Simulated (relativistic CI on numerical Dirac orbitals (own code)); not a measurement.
**Rf³⁺: computed level list**

Method of calculation: Dirac-Coulomb-Breit CI, KLI orbitals optimised for each configuration, model QED (radiative potential, 1s self-energy scaled to tabulated hydrogen-like ionisation energies), valence Slater integrals scaled by 0.85, P86 correlation energy added to each configuration (own radial code, finite nucleus).

CI space (outside the closed core [Rn]): 5f14.7s, 5f14.6d, 5f14.7p, 5f14.7d, 5f14.7f, 5f14.8s, 5f14.6f, 5f14.8p, 5f13.7s.6d, 5f13.7s2, 5f14.9s, 5f14.8d, 5f14.9p. Double excitations out of closed p, d and f shells are left out; levels of such configurations are missing from the list, as are those of other unlisted configurations, and high levels can miss mixing partners.

The lowest level is 5f14.6d 2D_3/2, with 100 % of that term; Hund's rules for 5f14.6d give 2D with J = 3/2, in agreement.

| No. | Configuration | Term | J | E (cm⁻¹) | % | Next component (%) | Landé g | jj configuration (%) |
| --- | --- | --- | --- | --- | --- | --- | --- | --- |
| 1 | 5f14.6d | 2D | 3/2 | 0.0 | 100 |  | 0.799 | 6d3/2 (100) |
| 2 | 5f14.7s | 2S | 1/2 | 369.8 | 100 |  | 2.002 | 7s (100) |
| 3 | 5f14.6d | 2D | 5/2 | 7468.3 | 100 |  | 1.200 | 6d5/2 (100) |
| 4 | 5f14.7p | 2P° | 1/2 | 49315.6 | 99 | 1 5f13.7s.6d 2P° | 0.666 | 7p1/2 (99) |
| 5 | 5f14.7p | 2P° | 3/2 | 71550.4 | 99 | 1 5f13.7s.6d 2P° | 1.334 | 7p3/2 (99) |
| 6 | 5f14.8s | 2S | 1/2 | 121765.2 | 100 |  | 2.002 | 8s (100) |
| 7 | 5f14.7d | 2D | 3/2 | 128013.2 | 100 |  | 0.799 | 7d3/2 (100) |
| 8 | 5f14.7d | 2D | 5/2 | 130634.3 | 100 |  | 1.200 | 7d5/2 (100) |
| 9 | 5f13.7s.6d | 4P° | 5/2 | 131106.5 | 83 | 15 4D° | 1.554 | 5f7/2^7 7s 6d3/2 (88) |
| 10 | 5f13.7s.6d | 2P° | 3/2 | 135527.9 | 43 | 27 4P° | 1.343 | 5f7/2^7 7s 6d3/2 (91) |
| 11 | 5f13.7s.6d | 2H° | 9/2 | 136248.5 | 60 | 36 4H° | 0.941 | 5f7/2^7 7s 6d3/2 (97) |
| 12 | 5f13.7s.6d | 4H° | 11/2 | 137663.9 | 61 | 34 2H° | 1.126 | 5f7/2^7 7s 6d3/2 (85) |
| 13 | 5f13.7s.6d | 4D° | 7/2 | 139331.2 | 41 | 32 4F° | 1.276 | 5f7/2^7 7s 6d3/2 (80) |
| 14 | 5f14.6f | 2F° | 5/2 | 139678.7 | 99 |  | 0.858 | 6f5/2 (99) |
| 15 | 5f14.6f | 2F° | 7/2 | 139871.8 | 84 | 7 5f13.7s.6d 4D° | 1.165 | 6f7/2 (84) |
| 16 | 5f14.8p | 2P° | 1/2 | 140403.8 | 96 | 3 5f13.7s.6d 2P° | 0.672 | 8p1/2 (96) |
| 17 | 5f13.7s.6d | 4F° | 5/2 | 141108.3 | 31 | 23 2D° | 1.084 | 5f7/2^7 7s 6d3/2 (85) |
| 18 | 5f13.7s.6d | 4F° | 9/2 | 142246.5 | 47 | 35 4G° | 1.224 | 5f7/2^7 7s 6d3/2 (85) |
| 19 | 5f13.7s.6d | 2G° | 7/2 | 142771.9 | 42 | 23 4G° | 0.993 | 5f7/2^7 7s 6d3/2 (89) |
| 20 | 5f13.7s.6d | 4H° | 13/2 | 143345.4 | 100 |  | 1.230 | 5f7/2^7 7s 6d5/2 (100) |
| 21 | 5f13.7s.6d | 2D° | 3/2 | 146069.9 | 59 | 21 4P° | 1.003 | 5f7/2^7 7s 6d5/2 (87) |
| 22 | 5f13.7s.6d | 2F° | 5/2 | 147880.8 | 37 | 31 2D° | 1.098 | 5f7/2^7 7s 6d5/2 (84) |
| 23 | 5f13.7s.6d | 2P° | 1/2 | 148684.8 | 41 | 32 4P° | 1.152 | 5f7/2^7 7s 6d5/2 (72) |
| 24 | 5f14.8p | 2P° | 3/2 | 148809.6 | 79 | 12 5f13.7s.6d 2P° | 1.307 | 8p3/2 (79) |
| 25 | 5f13.7s.6d | 4F° | 9/2 | 149477.9 | 43 | 32 2G° | 1.199 | 5f7/2^7 7s 6d5/2 (96) |
| 26 | 5f13.7s.6d | 2F° | 7/2 | 149604.3 | 31 | 24 4F° | 1.167 | 5f7/2^7 7s 6d5/2 (96) |
| 27 | 5f13.7s.6d | 4G° | 11/2 | 149608.9 | 66 | 32 2H° | 1.212 | 5f7/2^7 7s 6d5/2 (93) |
| 28 | 5f13.7s.6d | 2P° | 3/2 | 151727.1 | 39 | 28 4P° | 1.384 | 5f7/2^7 7s 6d5/2 (49) |
| 29 | 5f13.7s.6d | 2H° | 11/2 | 152752.0 | 76 | 18 4G° | 1.126 | 5f7/2^7 7s 6d5/2 (93) |
| 30 | 5f13.7s2 | 2F° | 7/2 | 153794.1 | 65 | 27 5f13.7s.6d 2F° | 1.136 | 5f7/2^7 (65) |

Energies count from the lowest computed level; ° marks odd parity. Filled j subshells are mostly left out of the jj labels.

The mean weight of the leading LS term, summed over parents, in these 30 levels is 71 %, and that of the leading jj configuration (from the same eigenvectors) 90 %, so jj coupling describes them better and the LS labels are nominal.

For a near-neutral ion this model can misplace configurations by up to about 10,000 cm⁻¹ (more where the count of f electrons changes) and terms by 10 to 25 % of their spread. Rates follow the energies as ν³ (E1, M1) or ν⁵ (E2), so they and the lifetimes can be off by large factors. The fine structure of a lone outer electron comes out too small, for d and f at times inverted, and misplaced configurations move strength between like terms. The computed lowest level isn't the tabulated ground level, which NIST ASD gives as 5f14 7s 2S1/2.

LS names give the leading component of a level, which can be under half, so a name can repeat, a term be missing and a line seem to break the LS rules.

Time and hardware: the run behind this needed 1.8 s (wall time) on one thread of Arm Neoverse V2. The host was shared with other jobs, which can slow a run.
